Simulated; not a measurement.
`COB(C)[SeH]` + `[CH3][AlH][OH]` → `[OH][AlH][CH2][SeH]` + `CBOC`  (formal exchange of groups at the Se–B bond)

Program: an electronic-structure code. Geometries: PBE0-D4/def2-TZVP. ΔE: electronic, gas phase. CCSD(T)/CBS is the MP2 limit (def2-TZVPP, def2-QZVPP) plus CCSD(T) − MP2 in def2-TZVPP, frozen cores. Functionals use def2-TZVPP. B3LYP here is the variant with VWN-RPA as its local correlation; programs differ in this. For Se outer-core shells are correlated without core-valence functions, which leaves a few kJ/mol of doubt a bond. Scalar relativity is left out up to krypton. Each species was taken in one conformer, which may not be the lowest. Close contacts that the SMILES don't draw, and that count in the energies: Se···Al 2.72 Å in `[OH][AlH][CH2][SeH]`.

| level | ΔE (kcal/mol) | difference from CCSD(T)/CBS |
| --- | --- | --- |
| r2SCAN-D4 | 25.3 | 0.1 |
| PBE0-D4 | 24.9 | -0.3 |
| B3LYP-D4 | 24.8 | -0.4 |
| ωB97X-V | 24.9 | -0.3 |
| ωB97M-V | 24.9 | -0.3 |
| B2PLYP | 24.7 | -0.5 |
| PBE | 24.0 | -1.2 |
| r2SCAN | 25.2 | 0.0 |
| PBE0 | 24.6 | -0.6 |
| B3LYP | 24.2 | -1.0 |
| MP2/def2-TZVPP | 25.9 | 0.7 |
| CCSD/def2-TZVPP | 24.9 | -0.3 |
| SCS-MP2/def2-QZVPP | 24.9 | -0.3 |
| HF/CBS(def2) | 24.4 | -0.8 |
| MP2/CBS(def2) | 26.2 | 1.0 |
| CCSD/CBS(def2) | 25.3 | 0.1 |
| CCSD(T)/CBS | 25.2 | 0 |

Largest T1 diagnostic among the species: 0.012.

CCSD(T)/CBS has its own doubt, a few kJ/mol and more with outer-core shells, so smaller differences from it don't rank the levels.

Wall times of runs on species here (8 to 12 atoms): PBE0-D4/def2-TZVPP single point (4 runs), 2.5 to 3.6 s each; wB97X-V/def2-TZVPP single point (4 runs), 8 to 10 s each; PBE0-D4/def2-TZVP relaxation (4 runs), 19 to 52 s each; CCSD(T)/def2-TZVPP single point (4 runs), 38 s to 4.9 min each. They ran on 2 to 4 threads of Arm Neoverse V1 or Arm Neoverse V2 (where recorded). Some hosts were shared, and the program was a development build.
